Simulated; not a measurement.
# Nudged elastic band run: C₂H₃OSi, charge +1

Input:

```yaml
crystal:
  periodic: [false, false, false]
  atoms:
    - { symbol: C, position_ang: [-0.647989, 1.055411, -0.355906] }
    - { symbol: Si, position_ang: [0.567376, 0.213825, 0.479303] }
    - { symbol: C, position_ang: [0.338099, -1.623672, 0.027521] }
    - { symbol: O, position_ang: [0.168887, -2.694219, -0.26391] }
    - { symbol: H, position_ang: [-0.755363, 2.134924, -0.28154] }
    - { symbol: H, position_ang: [-1.36788, 0.555361, -0.998033] }
    - { symbol: H, position_ang: [1.69686, 0.358369, 1.392564] }
total_charge: 1
basis:
  gaussian: { orbitals: "6-31G*" }
hamiltonian:
  xc: cam_b3lyp
  dispersion: d4
neb:
  order_check: false
  images: 9
  f_tol: 0.03
  max_iterations: 50
  final_atoms:
    - { symbol: C, position_ang: [-0.64812674, 1.05589851, -0.35558032] }
    - { symbol: Si, position_ang: [0.5677111, 0.21378859, 0.47837536] }
    - { symbol: C, position_ang: [0.3379386, -1.62513493, 0.026453] }
    - { symbol: O, position_ang: [0.17024163, -2.69632374, -0.26365563] }
    - { symbol: H, position_ang: [-1.36785027, 0.55813677, -0.99979167] }
    - { symbol: H, position_ang: [-0.75564801, 2.13533511, -0.27921751] }
    - { symbol: H, position_ang: [1.69572368, 0.3582987, 1.39341577] }
  initial_path:
    images:
      - { positions_ang: [[-0.647989, 1.055411, -0.355906], [0.567376, 0.213825, 0.479303], [0.338099, -1.623672, 0.027521], [0.168887, -2.694219, -0.26391], [-0.755363, 2.134924, -0.28154], [-1.36788, 0.555361, -0.998033], [1.69686, 0.358369, 1.392564]] }
      - { positions_ang: [[-0.65438594, 1.04331357, -0.3542264], [0.56426746, 0.22029144, 0.51635127], [0.36277006, -1.59864655, 0.00926596], [0.19455517, -2.64960705, -0.32962179], [-0.69487734, 2.00101307, -0.4843168], [-1.44001039, 0.64844847, -0.81280467], [1.66767099, 0.33518604, 1.45535142]] }
      - { positions_ang: [[-0.66078288, 1.03121614, -0.35254679], [0.56115893, 0.22675789, 0.55339954], [0.38744111, -1.5736211, -0.00898908], [0.22022333, -2.60499509, -0.39533358], [-0.63439168, 1.86710214, -0.68709359], [-1.51214079, 0.74153594, -0.62757633], [1.63848197, 0.31200307, 1.51813884]] }
      - { positions_ang: [[-0.66717982, 1.01911872, -0.35086719], [0.55805039, 0.23322433, 0.59044782], [0.41211217, -1.54859565, -0.02724413], [0.2458915, -2.56038314, -0.46104537], [-0.57390602, 1.73319121, -0.88987039], [-1.58427118, 0.83462341, -0.442348], [1.60929296, 0.28882011, 1.58092626]] }
      - { positions_ang: [[-0.67357677, 1.00702129, -0.34918759], [0.55494185, 0.23969078, 0.62749609], [0.43678323, -1.5235702, -0.04549917], [0.27155967, -2.51577119, -0.52675715], [-0.51342035, 1.59928029, -1.09264719], [-1.65640158, 0.92771089, -0.25711967], [1.58010395, 0.26563715, 1.64371368]] }
      - { positions_ang: [[-0.67997371, 0.99492386, -0.34750799], [0.55183332, 0.24615722, 0.66454436], [0.46145428, -1.49854474, -0.06375421], [0.29722784, -2.47115924, -0.59246894], [-0.45293469, 1.46536936, -1.29542399], [-1.72853197, 1.02079836, -0.07189133], [1.55091493, 0.24245419, 1.7065011]] }
      - { positions_ang: [[-0.67360431, 1.00711879, -0.34912245], [0.55500887, 0.23968349, 0.62731056], [0.43675115, -1.52386278, -0.04571277], [0.2718306, -2.51619214, -0.52670628], [-0.63591781, 1.28392284, -1.23629752], [-1.53395518, 1.24370571, -0.11335657], [1.57987668, 0.26562309, 1.64388403]] }
      - { positions_ang: [[-0.66723492, 1.01931372, -0.35073692], [0.55818443, 0.23320977, 0.59007676], [0.41204801, -1.54918082, -0.02767132], [0.24643335, -2.56122504, -0.46094362], [-0.81890092, 1.10247632, -1.17717106], [-1.33937839, 1.46661306, -0.1548218], [1.60883843, 0.28879199, 1.58126697]] }
      - { positions_ang: [[-0.66086553, 1.03150865, -0.35235139], [0.56135999, 0.22673604, 0.55284296], [0.38734488, -1.57449886, -0.00962988], [0.22103611, -2.60625794, -0.39518095], [-1.00188404, 0.9210298, -1.1180446], [-1.14480159, 1.68952041, -0.19628704], [1.63780018, 0.31196089, 1.5186499]] }
      - { positions_ang: [[-0.65449613, 1.04370358, -0.35396586], [0.56453554, 0.22026232, 0.51560916], [0.36264174, -1.59981689, 0.00841156], [0.19563887, -2.65129084, -0.32941829], [-1.18486715, 0.73958329, -1.05891814], [-0.9502248, 1.91242776, -0.23775228], [1.66676193, 0.33512979, 1.45603284]] }
      - { positions_ang: [[-0.64812674, 1.05589851, -0.35558032], [0.5677111, 0.21378859, 0.47837536], [0.3379386, -1.62513493, 0.026453], [0.17024163, -2.69632374, -0.26365563], [-1.36785027, 0.55813677, -0.99979167], [-0.75564801, 2.13533511, -0.27921751], [1.69572368, 0.3582987, 1.39341577]] }
```

Launched with:

```bash
$ dft run input.yaml --threads 1 --pin off --max-ram 2048MiB --backend cpu --events-out ev --progress --plain --runs-dir out
```

Output, in part (warnings, iteration lines, the closing report on the highest movable image, with atoms numbered from 0):

```
NEB end point (image 0): max|allowed force component| = 1.061e-2 eV/Å (the criterion of neb.relax_end_points is 1.000e-2)
NEB end point (image 10): max|allowed force component| = 7.820e-3 eV/Å (the criterion of neb.relax_end_points is 1.000e-2)
NEB iter   1: max|band force component| = 1.839e1 eV/Å  barrier→ = 5.3049 eV  barrier← = 5.3049 eV  Δτ_max = 0.1982 Å  (356 SCF iters)
NEB iter   2: max|band force component| = 2.479e0 eV/Å  barrier→ = 2.0428 eV  barrier← = 2.0428 eV  Δτ_max = 0.1440 Å  (315 SCF iters)
NEB iter   3: max|band force component| = 1.106e0 eV/Å  barrier→ = 1.9399 eV  barrier← = 1.9400 eV  Δτ_max = 0.1912 Å  (310 SCF iters)
NEB iter   4: max|band force component| = 1.952e0 eV/Å  barrier→ = 1.8031 eV  barrier← = 1.8032 eV  Δτ_max = 0.1022 Å  (318 SCF iters)
NEB iter   5: max|band force component| = 5.380e-1 eV/Å  barrier→ = 1.8458 eV  barrier← = 1.8458 eV  Δτ_max = 0.1214 Å  (311 SCF iters)
NEB iter   6: max|band force component| = 6.631e-1 eV/Å  barrier→ = 1.8222 eV  barrier← = 1.8222 eV  CI = image 5  Δτ_max = 0.1978 Å  (308 SCF iters)
NEB iter   7: max|band force component| = 1.065e0 eV/Å  barrier→ = 1.7737 eV  barrier← = 1.7737 eV  CI = image 6  Δτ_max = 0.1003 Å  (311 SCF iters)
NEB iter   8: max|band force component| = 8.395e-1 eV/Å  barrier→ = 1.7305 eV  barrier← = 1.7305 eV  CI = image 5  Δτ_max = 0.1973 Å  (302 SCF iters)
NEB iter   9: max|band force component| = 7.743e-1 eV/Å  barrier→ = 1.7928 eV  barrier← = 1.7928 eV  CI = image 6  Δτ_max = 0.2000 Å  (308 SCF iters)
NEB iter  10: max|band force component| = 9.571e-1 eV/Å  barrier→ = 1.7021 eV  barrier← = 1.7021 eV  CI = image 5  Δτ_max = 0.1890 Å  (310 SCF iters)
NEB iter  11: max|band force component| = 6.483e-1 eV/Å  barrier→ = 1.6352 eV  barrier← = 1.6352 eV  CI = image 5  Δτ_max = 0.1976 Å  (305 SCF iters)
NEB iter  12: max|band force component| = 5.499e-1 eV/Å  barrier→ = 1.5993 eV  barrier← = 1.5993 eV  CI = image 6  Δτ_max = 0.1967 Å  (300 SCF iters)
NEB iter  13: max|band force component| = 4.626e-1 eV/Å  barrier→ = 1.5958 eV  barrier← = 1.5958 eV  CI = image 5  Δτ_max = 0.2000 Å  (303 SCF iters)
NEB iter  14: max|band force component| = 1.124e0 eV/Å  barrier→ = 1.6526 eV  barrier← = 1.6526 eV  CI = image 6  Δτ_max = 0.0991 Å  (307 SCF iters)
NEB iter  15: max|band force component| = 7.495e-1 eV/Å  barrier→ = 1.5969 eV  barrier← = 1.5969 eV  CI = image 5  Δτ_max = 0.2000 Å  (295 SCF iters)
NEB iter  16: max|band force component| = 9.674e-1 eV/Å  barrier→ = 1.5983 eV  barrier← = 1.5983 eV  CI = image 5  Δτ_max = 0.1000 Å  (306 SCF iters)
NEB iter  17: max|band force component| = 2.080e-1 eV/Å  barrier→ = 1.5801 eV  barrier← = 1.5801 eV  CI = image 5  Δτ_max = 0.1274 Å  (294 SCF iters)
NEB iter  18: max|band force component| = 3.053e-1 eV/Å  barrier→ = 1.5970 eV  barrier← = 1.5970 eV  CI = image 5  Δτ_max = 0.0628 Å  (299 SCF iters)
NEB iter  19: max|band force component| = 2.139e-1 eV/Å  barrier→ = 1.5923 eV  barrier← = 1.5924 eV  CI = image 5  Δτ_max = 0.0170 Å  (287 SCF iters)
NEB iter  20: max|band force component| = 1.170e-1 eV/Å  barrier→ = 1.5920 eV  barrier← = 1.5920 eV  CI = image 5  Δτ_max = 0.0277 Å  (299 SCF iters)
NEB iter  21: max|band force component| = 5.278e-2 eV/Å  barrier→ = 1.5918 eV  barrier← = 1.5918 eV  CI = image 5  Δτ_max = 0.0117 Å  (265 SCF iters)
NEB iter  22: max|band force component| = 2.947e-2 eV/Å  barrier→ = 1.5917 eV  barrier← = 1.5917 eV  CI = image 5  Δτ_max = 0.0000 Å  (511 SCF iters)
Total energy: -12033.40746044 eV, -442.2195676347 hartree
Atom 0 at    -0.741173     1.617020    -0.211728 Å, force     0.005362    -0.007431     0.001201 eV/Å
Atom 1 at     0.230890     0.334780     0.364140 Å, force     0.003836    -0.009090    -0.007371 eV/Å
Atom 2 at     0.750311    -2.433366    -0.065009 Å, force    -0.002073    -0.000684    -0.001452 eV/Å
Atom 3 at     0.831700    -3.514164    -0.367745 Å, force     0.001381     0.001252     0.002598 eV/Å
Atom 4 at    -0.513109     2.071501    -1.179583 Å, force    -0.003243     0.007134    -0.001347 eV/Å
Atom 5 at    -1.806276     1.636520     0.033270 Å, force    -0.010140     0.007545    -0.001053 eV/Å
Atom 6 at     1.247647     0.287709     1.426654 Å, force     0.004877     0.001272     0.007424 eV/Å
Dipole moment:    -0.080613     0.793925     0.197044 e Å
```

The forces met the threshold. A vibrational analysis at the climbing image gives one clearly imaginary mode, 278i cm⁻¹: a first-order saddle point. Limits of this set-up: the dipole of an ion depends on the origin.

Final band (atoms are numbered from 1 in the order of the input):

```
image  path coordinate (Å)  energy (kcal/mol)  dihedral H6–C1–Si2–C3 (°)
    0                 0.00                0.0                          0
    1                 0.57                1.9                          6
    2                 1.13                9.7                          8
    3                 1.70               23.6                         13
    4                 2.26               33.4                         33
    5                 2.83               36.7                         73
    6                 3.39               33.5                        115
    7                 3.96               23.7                        142
    8                 4.52                9.8                        160
    9                 5.09                2.0                        173
   10                 5.65                0.0                        180
```

The run took 7.3 min on 1 thread of Arm Neoverse V2 (shared host), peak memory 0.14 GiB.
